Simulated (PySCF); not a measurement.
Excitations are Tamm–Dancoff values on a coarser integration grid. The basis has no diffuse functions, so Rydberg states are missing or too high.

**CH$_{4}$Si$_{2}$ (charge 0, multiplicity 1)**

These are B3LYP-D3(BJ)/def2-TZVP run with PySCF values and carry that method's errors. In this run the bonds changed from the drawn structure C1=[SiH][SiH2]1.

```json
{
  "HOMO": "-5.80 eV",
  "dipole_moment": "2.95 D",
  "LUMO": "-2.76 eV",
  "HOMO–LUMO gap": "3.03 eV",
  "S1 excitation (TDA)": "2.23 eV",
  "S1 oscillator strength": "0.013",
  "brightest of the four lowest singlets (TDA)": "4.37 eV",
  "T1 excitation (TDA)": "1.41 eV",
  "S1–T1 gap (TDA)": "0.82 eV",
  "vertical ionisation energy (Delta-SCF)": "8.01 eV",
  "total_energy": "-619.4804 Ha",
  "cost": "roughly 30 core-seconds"
}
```

```xyz
7

C      0.4675     0.7087    -0.3658
Si     2.0691    -0.1371    -0.0171
Si    -1.0156    -0.0528     0.0467
H      0.4534     1.6167    -0.9613
H      1.4491    -1.2541     0.8309
H     -2.3590     0.3858    -0.4081
H     -1.0645    -1.2672     0.8746
```
